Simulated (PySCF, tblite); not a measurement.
Isomers of C6H7OP, one GFN2-xTB conformer each. Single-point energies are computed at PBE0/pcSseg-1 (PySCF, gas phase, no added dispersion term), electronic only.

Question: Rank them by PBE0/pcSseg-1 energy, lowest first (kJ/mol).
A. `[CH3:1][O:2][c:3]1[cH:4][cH:5][cH:6][p:7][cH:8]1` with C1–O2–C3–C4 180°
B. `[O:1]=[C:2]=[P:3][C:4]1=[CH:5][CH2:6][CH2:7][CH2:8]1` with C2–P3–C4–C5 -178°, C4–C5–C6–C7 12°, C5–C6–C7–C8 -18°, C6–C7–C8–C4 18°, P3–C4–C8–C7 170°
C. `[CH2:1]=[CH:2][c:3]1[p:4][cH:5][o:6][c:7]1[CH3:8]` with C1–C2–C3–P4 0°
D. `[CH2:1]=[CH:2][c:3]1[o:4][c:5]([CH3:6])[cH:7][p:8]1` with C1–C2–C3–O4 -179°
E. `[CH3:1][O:2][c:3]1[cH:4][cH:5][cH:6][cH:7][p:8]1` with C1–O2–C3–C4 180°
F. `[CH3:1]/[CH:2]=[P:3]/[c:4]1[cH:5][cH:6][o:7][cH:8]1` with C2–P3–C4–C5 32°
G. `[CH2:1]=[CH:2][c:3]1[cH:4][o:5][c:6]([CH3:7])[p:8]1` with C1–C2–C3–C4 180°

Answer: A (0.0), E (6.1), D (37.1), B (44.8), G (46.3), C (49.7), F (78.7).

Neighbours about 10 kJ/mol apart or less (COc1cccpc1 and COc1ccccp1; C=Cc1oc(C)cp1 and O=C=PC1=CCCC1; O=C=PC1=CCCC1 and C=Cc1coc(C)p1; C=Cc1coc(C)p1 and C=Cc1pcoc1C) can change places with a better method, another conformer or zero-point energy. GFN2-xTB itself gives, in the same order: 1.2, 0.0, 9.2, 63.1, 22.2, 20.7, 51.7. GFN2-xTB puts COc1ccccp1 lowest instead; measured from each level's own lowest isomer, the values differ by up to 29.0 kJ/mol (C=Cc1pcoc1C: 20.7 against 49.7).

Question: Which frontier levels, dipoles and rotational constants go with these structures?

Answer: 
```tsv
SMILES	HOMO (eV, PBE0/pcSseg-1)	LUMO (eV)	dipole (D)	A, B, C (MHz)
COc1cccpc1	-6.71	-1.42	1.63	3516, 1315, 962.7
COc1ccccp1	-6.63	-1.30	0.34	3532, 1477, 1048
C=Cc1oc(C)cp1	-6.02	-1.57	1.75	3684, 1294, 963.5
O=C=PC1=CCCC1	-6.21	-1.86	2.12	3827, 1106, 874.3
C=Cc1coc(C)p1	-6.53	-0.92	1.22	4379, 1224, 962.2
C=Cc1pcoc1C	-6.48	-1.00	1.80	2402, 1815, 1040
C/C=P/c1ccoc1	-6.46	-1.46	1.51	5480, 921.8, 810.0
```

Question: What happens when harmonic zero-point energies from GFN2-xTB frequencies are added?

Answer: 
```
       SMILES  ZPE (kJ/mol)  electronic (kJ/mol)  with ZPE (kJ/mol)
   COc1cccpc1         296.8                  0.0                0.0
   COc1ccccp1         296.5                  6.1                5.8
C=Cc1oc(C)cp1         293.7                 37.1               34.0
O=C=PC1=CCCC1         299.0                 44.8               47.0
C=Cc1coc(C)p1         293.9                 46.3               43.4
  C=Cc1pcoc1C         294.1                 49.7               46.9
C/C=P/c1ccoc1         294.6                 78.7               76.5
```

The zero-point energies span 5.3 kJ/mol. The lowest isomer stays, but the order above it changes.

Question: As an exercise, what shares would exp(−E/RT) give at 1000 K from these electronic energies alone (no entropy, no degeneracies)?

Answer: RT = 8.314 kJ/mol: COc1cccpc1 66.6 %, COc1ccccp1 31.9 %, C=Cc1oc(C)cp1 0.8 %, O=C=PC1=CCCC1 0.3 %, C=Cc1coc(C)p1 0.3 %, C=Cc1pcoc1C 0.2 %, C/C=P/c1ccoc1 under 0.1 %.

Wall-clock times with 15 atoms in the input, where recorded: PBE0/pcSseg-1 NMR shielding in PySCF (7 runs), 16 to 73 s each. They ran on one thread of AMD EPYC 9R45 or Intel Xeon 6975P-C (where recorded). Some hosts were shared with other jobs.
